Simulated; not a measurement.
Basis sets compared for GeH2MeEt (C3H10Ge). The state is a singlet with charge 0. Geometry PBE-D4/def2-SVP. The program on 4 threads of Arm Neoverse V1 on a shared host; times are rough, and most runs start from earlier orbitals.

```xyz
14

C    -0.643   -2.294    0.284
C    -0.109    0.760   -0.697
C     0.514    2.130   -0.415
Ge    0.198   -0.571    0.734
H     1.731   -0.766    0.935
H    -0.391   -0.030    2.072
H    -0.473   -3.036    1.088
H    -0.220   -2.695   -0.659
H    -1.736   -2.166    0.151
H    -1.208    0.844   -0.840
H     0.292    0.328   -1.640
H     0.323    2.849   -1.239
H     0.108    2.582    0.514
H     1.615    2.063   -0.289
```

Another isomer (singlet) lies 0.41 eV lower at PBE0-D4/def2-TZVP; other spin states weren't run for this one.

Binding counts from free atoms (C triplet, Ge triplet, H doublet) in the same basis, without a counterpoise term.

```tsv
level	functions	energy (Eh)	HOMO (eV)	LUMO (eV)	binding per atom (eV)	wall time
PBE-D4/def2-SVP	124	-2196.5002	-6.70	0.67	3.73	1.2 s
PBE0-D4/def2-SVP	124	-2196.5881	-7.97	1.49	3.71	1.4 s
```

Q: Estimate the rows for PBE-D4/def2-TZVP (with forces), PBE0-D4/def2-TZVP.

A: 
```csv
level,functions,energy (Eh),HOMO (eV),LUMO (eV),binding per atom (eV),wall time
PBE-D4/def2-TZVP (with forces),201,-2196.8950,-6.76,0.23,3.71,2.4 s
PBE0-D4/def2-TZVP,201,-2196.9769,-7.97,1.01,3.68,2.9 s
```
